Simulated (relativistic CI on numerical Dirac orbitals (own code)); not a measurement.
Radial Dirac CI calculation of Og XXXIII: levels, rates and radial parameters.

Command:

```sh
python run_levels.py task.json out
```

Input:

```
atom Og  Z=118  charge=32  electrons=86
nucleus A=295  rms_radius_fm=6.1352
hamiltonian dirac-coulomb  breit=on  qed=on  c_scale=1
orbitals kli  potential=per-configuration
slater_scale 1
correlation none
mixing on
configurations
  [Xe] 4f14 5d10 5f6 6s2
  [Xe] 4f14 5d10 5f8
  [Xe] 4f14 5d10 5f7 6s
  [Xe] 4f14 5d10 5f6 6s 6p
  [Xe] 4f14 5d10 5f7 6p
  [Xe] 4f14 5d10 5f4 6s2 6p2
  [Xe] 4f14 5d10 5f6 6p2
  [Xe] 4f14 5d10 5f5 6s2 6p
  [Xe] 4f14 5d10 5f5 5g 6s2
  [Xe] 4f14 5d9 5f7 6s2
end
```

Hardware: one thread of Intel Xeon 6975P-C, on a shared host. Rates were computed among at most 500 levels.

Question: How large is the problem, and how long does it take?

Answer: 19548 determinants at the lowest M give 19548 levels; 82 SCF iterations in all; about 52 s of CPU and 1.2 GiB at the peak.
